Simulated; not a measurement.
`C[Si]1([SiH3])CC1` + H–F → `F[Si]1([SiH3])CC1` + CH₄ at 600 K and 1 bar (ligand exchange at the Si–C bond).

Gas-phase electronic energies from the program, PBE0-D4/def2-TZVP geometries. CCSD(T)/CBS adds triple-zeta CCSD(T) − MP2 to the extrapolated MP2 energy (def2 sets, frozen cores). This one scheme is used for every species.

```csv
species,CCSD(T)/CBS energy (Eh),H − E (kJ/mol),S (J/(mol·K))
`C[Si]1([SiH3])CC1`,-698.30814,383.6,497.7
H–F,-100.39570,42.3,194.0
`F[Si]1([SiH3])CC1`,-758.28851,283.7,463.4
CH₄,-40.46206,140.4,215.7
```

H − E and S are ideal-gas, rigid-rotor, harmonic terms from PBE0-D4/def2-TZVP. 1 Eh = 2625.50 kJ/mol, R = 8.31446 J/(mol·K).

Task: By hand: ΔE, ΔH, ΔS and ΔG.

Result: ΔE = (-758.28851) + (-40.46206) − (-698.30814) − (-100.39570) = -0.04673 Eh = -122.7 kJ/mol. Δ(H − E) = 283.7 + 140.4 − 383.6 − 42.3 = -1.8, so ΔH = -124.5 kJ/mol. ΔS = 463.4 + 215.7 − 497.7 − 194.0 = -12.6 J/(mol·K). ΔG = -124.5 − 600 × (-12.6)/1000 = -116.9 kJ/mol.

Task: By hand: the equilibrium constant, and the temperature at which ΔG would vanish if ΔH and ΔS stayed fixed.

Result: log₁₀ K = −ΔG/(RT ln 10) = 10.2. ΔG = 0 at ΔH/ΔS = 9881 K, far beyond where these terms or the molecules hold.

The number of gas molecules stays the same, so ΔS is small and ΔH decides. A doubt of 5 kJ/mol in ΔE shifts log₁₀ K by 0.4 here. These are equilibria of isolated gas molecules and say nothing of rates. Largest T1 diagnostic: 0.012 (customary marks: 0.02 for closed shells, 0.045 for open ones).

Wall-clock times of runs on species here (2 to 15 atoms): PBE0-D4/def2-TZVP relaxation (4 runs), 0.76 to 42 s each; PBE0-D4/def2-TZVP vibrational analysis (4 runs), 1.2 s to 3.7 min each. They ran on 2 to 4 threads of AMD EPYC 7R13 or Arm Neoverse V1 (where recorded). Some hosts were shared, so the times are rough. The program was a development build.
